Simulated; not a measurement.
Results of a calculation; reference values are marked as such.
Db4+, configuration [Rn] 5f14 6d1. Level of theory: scalar-relativistic Kohn-Sham, PBE, spin-polarised, spherical densities, point nucleus; open shells are filled with parallel spins first (spin-orbit coupling, left out, can overturn this in heavy ions) (a radial shooting solver on a logarithmic mesh with Libxc functionals).

Normalised radial functions P(r) = r R(r), r in bohr:

```
   r/bohr * 5f up (the largest magnitude, 1.15, reaches the edge; | marks zero)
0.0006486                             *
0.0007491                             *
0.0008721                             *
 0.001015                             *
 0.001182                             *
 0.001376                             *
 0.001602                             *
  0.00185                             *
 0.002154                             *
 0.002507                             *
 0.002919                             *
 0.003398                             *
 0.003956                             *
 0.004568                             *
 0.005318                             *
 0.006191                             *
 0.007208                             *
 0.008391                             *
 0.009768                             *
  0.01128                             *
  0.01313                             *
  0.01529                             *
   0.0178                             *
  0.02072                             *
  0.02393                             *
  0.02786                             *
  0.03243                             *
  0.03776                             |*
  0.04395                             |*
  0.05117                             | *
  0.05909                             | *
  0.06879                             |   *
  0.08009                             |    *
  0.09324                             |      *
   0.1085                             |        *
   0.1264                             |          *
   0.1459                             |            *
   0.1699                             |              *
   0.1978                             |              *
   0.2302                             |            *
    0.268                             |        *
   0.3096                             |   *
   0.3604                          *  |
   0.4195                  *          |
   0.4884           *                 |
   0.5686     *                       |
   0.6619  *                          |
   0.7644  *                          |
   0.8899    *                        |
    1.036        *                    |
    1.206            *                |
    1.404                *            |
    1.635                    *        |
    1.888                       *     |
    2.198                         *   |
    2.558                           * |
    2.978                            *|
    3.467                             *
    4.036                             *
    4.662                             *
    5.427                             *
    6.318                             *
```

5f up: eigenvalue -63.278 eV, 1 radial node at r = 0.338 bohr, <r> = 0.893 bohr, 90 % of the charge inside 1.39 bohr.

Timing: the run behind this took 0.52 s of wall time on one thread (processor not recorded).
